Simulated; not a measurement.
Someone proposes this structure and relaxes it. Ga2H2Cl4, twisted about the Ga–Ga axis so that each H is bonded to one Ga only and neither bridges (intended: bonds 4 Cl–Ga, 1 Ga–Ga, 2 Ga–H), torsions set: Cl4-Ga1-Ga2-Cl7 = 180 deg.

```xyz
8

Ga     1.3712    -0.4336    -0.0004
Ga    -1.3900     0.4090     0.0136
H     -0.8495    -0.7848     0.9104
Cl     2.2303     0.0433     1.8221
Cl     2.2480     0.0308    -1.8184
H      0.1893    -1.4852    -0.0083
Cl    -2.2657    -0.0598    -1.8015
Cl    -1.5335     2.2800     0.8825
```
Charge 0, spin multiplicity 1.

Method: PBE0/def2-TZVP, restricted as run.

After 41 energy evaluations the energy has fallen by 58.6 kcal/mol and it rearranges. Against the intended bonding: No longer counted as bonds: Ga1–Ga2 (2.89 → 3.31 Å). Newly counted as bonds: Ga1–Cl7 (4.08 → 2.34 Å), Ga2–Cl4 (4.06 → 2.34 Å). The end point (C2v): very flat minimum (lowest mode 19 cm⁻¹; its symmetry is not resolved).

Final geometry:
```xyz
8

Ga     1.3060    -0.8169    -0.6270
Ga    -1.3797     0.5595     0.7413
H     -2.3141    -0.3432     1.5769
Cl     0.8438     0.2469     1.4078
Cl     2.5441     0.4955    -1.7638
H      1.5506    -2.3241    -0.3924
Cl    -0.9049    -0.4606    -1.3129
Cl    -1.6456     2.6425     0.3702
```

Bonds are judged by distance (1.2 times the sum of covalent radii, 1.32 for bridging hydrogen, 1.5 where pieces are held stiffly; atoms across a flat four-ring of two O, N, S or halogen bridges, and doubly bridged s-block atoms, are not joined).
